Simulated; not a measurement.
Reaction (substitution at a C–C bond): `CC1[SiH2]S1` + H–F → `FC1[SiH2]S1` + CH₄

Gas-phase electronic energies from the program, PBE0-D4/def2-TZVP geometries. CCSD(T)/CBS is the MP2 limit (def2-TZVPP, def2-QZVPP) plus CCSD(T) − MP2 in def2-TZVPP, frozen cores. This one scheme is used for every species. DFT in def2-TZVPP.

```tsv
species	r2SCANh energy (Eh)
`CC1[SiH2]S1`	-767.44788
H–F	-100.44147
`FC1[SiH2]S1`	-827.37384
CH₄	-40.49979
```

Task: Work out ΔE.

Result: ΔE = (-827.37384) + (-40.49979) − (-767.44788) − (-100.44147) = 0.01572 Eh = +41.3 kJ/mol. CCSD(T)/CBS gives +60.2 kJ/mol.

Largest T1 diagnostic among the species: 0.014.

The D4 term adds +8.3 kJ/mol with B3LYP and +4.6 kJ/mol with PBE0; it sums over pairs of atoms, weighted by their polarisabilities, and B3LYP, whose exchange is more repulsive, gets the larger term. Leaving LDA and LC-ωPBE aside and taking each functional with its dispersion term where it has one, the values, not all of them listed here, spread over 24.0 kJ/mol, from BLYP-D4 to PBE-QIDH. LDA lies +6.7 kJ/mol from PBE without D4. In def2-TZVPP, CCSD(T) changes the Hartree–Fock value by +15.8 kJ/mol (the triples alone add +0.5 kJ/mol) and MP2 changes it by +27.9 kJ/mol.

B3LYP here is the variant with VWN-RPA as its local correlation; programs differ in this.

Wall times of runs on species here (2 to 10 atoms): BLYP-D4/def2-TZVPP single point (4 runs), 0.15 to 3.1 s each; PBE0-D4/def2-TZVP vibrational analysis (4 runs), 1.2 s to 3.2 min each. They ran on 2 threads of Arm Neoverse V1 (where recorded). Some hosts were shared, so the times are rough. The program was a development build.
